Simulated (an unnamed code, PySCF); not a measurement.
H$_{3}$BF$_{2}$O$_{2}$SSi, singlet, geometry from GFN2-xTB, with bond 3-1 at 2.4 times its length. Base run: CASSCF(4,6)/STO-3G run with PySCF.

PySCF was given this input:
```python
from pyscf import gto, scf, mcscf
import numpy

mol = gto.M(
    atom='''
Si   -1.396706   -0.088080    0.142042
F    -2.536000    0.251016   -0.910977
F    -0.851278    3.343850    1.834618
S     0.334464   -0.723468   -0.886903
B     1.730878   -0.183296    0.199097
O     1.677448    0.822391    1.085571
O     2.861480   -0.876663    0.025650
H    -1.927256   -0.949518    1.165272
H     0.896302    1.365485    1.181794
H     3.616596   -0.592871    0.542797
''',
    basis='sto-3g',
    charge=0,
    spin=0,
    verbose=4,
)

mf = scf.RHF(mol)
mf.kernel()
mc = mcscf.CASSCF(mf, 6, 4)
mc.fix_spin_(ss=0.0)
mc.kernel()
occ = numpy.linalg.eigvalsh(mc.fcisolver.make_rdm1(mc.ci, mc.ncas, mc.nelecas))[::-1]
ss = mc.fcisolver.spin_square(mc.ci, mc.ncas, mc.nelecas)[0]
print('natural occupations', occ.round(4), ' <S^2>', round(ss, 4))
```

Programs used: unnamed code, PySCF; a row that names a program was run with it.

Each row names what was changed in the base input (with any setting that the change needs).

| change | ΔE vs base (kcal/mol) | natural occupations | <S^2> of the state | outcome |
|---|---|---|---|---|
| base | 0.000 | 1.98 1.01 0.99 0.02 0.00 0.00 | 0.00 | converged |
| active space = 2 electrons, 3 orbitals | 7.70 | 1.01 0.99 0.00 | 0.00 | converged |
| correction = SC-NEVPT2 | -105.7 | 1.98 1.01 0.99 0.02 0.00 0.00 | 0.00 | converged |
| start = MP2 natural orbitals | 0.000 | 1.98 1.01 0.99 0.02 0.00 0.00 | 0.00 | converged |
| conv_tol = 1e-5 | 0.032 | 1.98 1.02 0.98 0.02 0.00 0.00 | 0.00 | converged |
| active space = 6 electrons, 6 orbitals | -8.05 | 1.98 1.98 1.01 0.99 0.02 0.02 | 0.00 | converged |
| code = unnamed; correction = SC-NEVPT2, all electrons | -105.7 | - | - | converged |
| orbitals = fixed (CASCI) | … | … | 0.00 | converged |
| code = unnamed | … | - | - | converged |
| state_average = 2 states | … | - | - | converged |
| active space = 8 electrons, 8 orbitals | - | - | - | not converged |

Task: Fill in the missing entries.

Result: 
- orbitals = fixed (CASCI), ΔE vs base (kcal/mol): 11.50
- orbitals = fixed (CASCI), natural occupations: 2.00 1.04 0.96 0.00 0.00 0.00
- code = unnamed, ΔE vs base (kcal/mol): -2.44
- state_average = 2 states, ΔE vs base (kcal/mol): 12.19

Active orbitals are taken around the Fermi level unless the row says otherwise; CASSCF can end in different local minima, and two programs can end on different orbitals. State-averaged rows give the lowest state.

The unnamed code warned in this series: other orbitals give a lower active-space energy.
